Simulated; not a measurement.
`C=C[SiH](F)F` → `C=CF` + `F[SiH]` at 500 K and 1 bar (silylene formation by 1,1-elimination).

Computed with an electronic-structure code on PBE0-D4/def2-TZVP structures; ΔE is electronic, products minus reactants. CBS: MP2 limit from def2 TZ/QZ plus the TZ coupled-cluster correction, frozen cores. This one scheme is used for every species. Each species was taken in one conformer, which may not be the lowest.

```csv
species,CCSD(T)/CBS energy (Eh),H − E (kJ/mol),S (J/(mol·K))
`C=C[SiH](F)F`,-567.29655,191.9,382.8
`C=CF`,-177.66469,139.4,282.9
`F[SiH]`,-389.46371,40.7,260.3
```

H − E and S are ideal-gas, rigid-rotor, harmonic terms from PBE0-D4/def2-TZVP, for one conformer and one mirror image of each species. 1 Eh = 2625.50 kJ/mol, R = 8.31446 J/(mol·K).

**Question.** By hand: ΔE, ΔH, ΔS and ΔG.

**Answer.** ΔE = (-177.66469) + (-389.46371) − (-567.29655) = 0.16815 Eh = 441.5 kJ/mol. Δ(H − E) = 139.4 + 40.7 − 191.9 = -11.8, so ΔH = 429.7 kJ/mol. ΔS = 282.9 + 260.3 − 382.8 = 160.4 J/(mol·K). ΔG = 429.7 − 500 × (160.4)/1000 = 349.5 kJ/mol.

**Question.** By hand: the equilibrium constant, and the temperature at which ΔG would vanish if ΔH and ΔS stayed fixed.

**Answer.** log₁₀ K = −ΔG/(RT ln 10) = -36.5. ΔG = 0 at ΔH/ΔS = 2679 K, far beyond where these terms or the molecules hold.

The number of gas molecules changes by +1, which sets the sign of ΔS. A doubt of 5 kJ/mol in ΔE shifts log₁₀ K by 0.5 here. Other conformers and mirror images would add mixing entropy, several J/(mol·K) or more a flexible species. These are equilibria of isolated gas molecules and say nothing of rates. Largest T1 diagnostic: 0.015 (customary marks: 0.02 for closed shells, 0.045 for open ones).

Wall times of runs on species here (3 to 9 atoms): PBE0-D4/def2-TZVP relaxation (3 runs), 3 to 66 s each; PBE0-D4/def2-TZVP vibrational analysis (3 runs), 3.7 s to 3.5 min each. They ran on 2 threads (processor not recorded). The program was a development build.
